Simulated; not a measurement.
A made-up structure of C2H4BN, singlet:

```
8
angstrom
C -0.1416 0.7678 -0.2541
N 0.3532 -0.1755 0.2968
B 1.3836 -0.7130 1.1674
C 0.0150 -1.2138 0.2464
H -1.0867 0.5288 -0.9136
H -0.3912 1.4061 0.6400
H 0.7357 1.1150 -0.8694
H -0.8680 -1.7152 -0.3136
```

It is relaxed with PBE-D4/def2-SVP and then PBE0-D4/def2-TZVP. Atoms count as bonded within 1.22 times the sum of their covalent radii (H–H: 0.88 Å). The end point is not checked to be a true minimum.

(1) Does its bonding change? (Judge from chemistry; the calculation decides.)

## Answers

(1) By the calculation: No: no bond forms or breaks.

Where it ends: The first stage lowers the energy by 4.59 eV in 8 steps. It ends as C₂H₄BN ([CH3][N]1[B][CH]1):
C1  (-0.161, 0.952, -0.304)
N2  (0.338, -0.249, 0.300)
B3  (1.324, -1.006, 1.181)
C4  (0.059, -1.485, 0.331)
H5  (-1.039, 0.752, -0.920)
H6  (-0.406, 1.659, 0.490)
H7  (0.636, 1.389, -0.908)
H8  (-0.751, -2.012, -0.170)
(Å)

Labels in which every atom is bracketed show which atoms are joined, not bond orders.

For scale, one of the runs: PBE0-D4/def2-TZVP relaxation, 148 basis functions, launched by `dft run in.yaml --threads 2 --pin off --events-out ev --progress --plain --max-ram 4352MiB`. The run took about 39 s on 2 CPU threads of an Intel Xeon (shared host).
